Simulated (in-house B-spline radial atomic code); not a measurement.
Orbital energies and mean radii along the 26-electron series, configuration 1s2 2s2 2p6 3s2 3p6 3d3/2(4) 3d5/2(4). The effective charge is n√(-2ε), a non-relativistic measure. Computed with a B-spline radial code for spherical atoms: Dirac-Hartree-Fock, jj configuration that fills j = l - 1/2 first, finite nuclei.

| ion | Z | energy of 2p3/2 (Eh) | mean radius of 2p3/2 (bohr) | energy of 3p1/2 (Eh) | mean radius of 3p1/2 (bohr) | effective charge of 2p3/2 |
| --- | --- | --- | --- | --- | --- | --- |
| Pb56+ | 82 | -608.09 | 0.063493 | -249.44 | 0.15915 | 69.748 |
| Bi57+ | 83 | -625.93 | 0.062628 | -258.13 | 0.15637 | 70.763 |
| Po58+ | 84 | -644.03 | 0.061784 | -267.01 | 0.15366 | 71.779 |
| At59+ | 85 | -662.4 | 0.06096 | -276.08 | 0.15102 | 72.796 |
| Rn60+ | 86 | -681.05 | 0.060156 | -285.34 | 0.14843 | 73.813 |
| Fr61+ | 87 | -699.96 | 0.059371 | -294.81 | 0.14591 | 74.831 |

Problem. How does the screening of 2p3/2 change?

Solution. Z less the effective charge goes from 12.25 at Z = 82 to 12.17 at Z = 87; as the effective charge is taken from the energy by the non-relativistic formula, relativistic binding enters this too.

Run times: 6 timed runs behind this took 0.27 to 0.45 s of wall time each (median 0.38 s), on one thread (processor not recorded).
